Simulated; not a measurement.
Values are calculated unless marked as measured or tabulated.
Cf2+, configuration [Rn] 5f9.75 7s0.25 (fractional occupations, a model configuration). Code: a radial shooting solver on a logarithmic mesh with Libxc functionals. Model: Dirac Kohn-Sham, exchange-only LDA, spin-unpolarised, spherical densities, point nucleus; open shells are shared between the two j in proportion to 2j + 1.

Radial electron density D(r) = 4 pi r^2 rho(r):

r (bohr),D(r) (e/bohr)
0.002117,75.97
0.002484,88.34
0.002915,101.5
0.003394,114.2
0.003983,127.2
0.004674,139.1
0.005441,148.4
0.006385,155.1
0.007493,158.1
0.008723,157.1
0.01024,152.5
0.01201,145.9
0.01398,139.9
0.01641,137.0
0.01926,140.4
0.02242,150.3
0.02631,166.0
0.03088,182.2
0.03594,191.7
0.04218,190.4
0.0495,178.2
0.05763,163.7
0.06762,156.6
0.07936,164.7
0.09313,181.6
0.1084,189.8
0.1272,177.1
0.1493,147.8
0.1738,125.4
0.204,124.1
0.2394,137.1
0.2787,139.1
0.327,116.8
0.3837,82.36
0.4467,58.43
0.5243,49.44
0.6152,47.55
0.7162,42.93
0.8405,34.18
0.9863,25.52
1.148,19.38
1.347,14.47
1.581,10.16
1.841,6.541
2.16,3.596
2.535,1.719
2.975,0.7293
3.463,0.3014
4.064,0.1149
4.769,0.04138
5.552,0.01370
6.516,0.003349
7.646,0.0005830

D(r) has 4 maxima, at r = 0.00774, 0.0383, 0.108, 0.263 bohr, and minima at 0.0164, 0.0676, 0.190 bohr, inside which lie 2.10, 10.84, 30.31 electrons.

Timing: the calculation behind this needed 0.19 s on one thread (processor not recorded).
